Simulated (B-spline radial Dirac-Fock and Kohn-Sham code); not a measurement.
**Electron momentum distribution of Cm⁹⁵⁺: Compton profiles**

System: the Cm⁹⁵⁺ ion, configuration 1s1.

Method: the impulse approximation on relativistic Hartree-Fock (Dirac-Fock) wave functions, averaged over the configuration. Computed with a radial finite-basis atomic code. pz is in atomic units of momentum; subshell profiles are per electron, for a selection of subshells; open shells are spread over both j values by their weights.

| pz | J total | J 1s1/2 |
| --- | --- | --- |
| 0 | 0.006847 | 0.00685 |
| 3 | 0.006832 | 0.00683 |
| 4 | 0.006821 | 0.00682 |
| 5 | 0.006807 | 0.00681 |
| 7 | 0.006769 | 0.00677 |
| 10 | 0.006689 | 0.00669 |
| 15 | 0.006499 | 0.00650 |
| 20 | 0.006246 | 0.00625 |
| 30 | 0.005600 | 0.00560 |
| 40 | 0.004851 | 0.00485 |
| 60 | 0.003380 | 0.00338 |
| 100 | 0.001452 | 0.00145 |

J(0) = 0.006847. The 1s1/2 subshell gives the largest part, 100 %.

Mean momentum ⟨p⟩ by subshell (a.u.): 1s1/2 122.
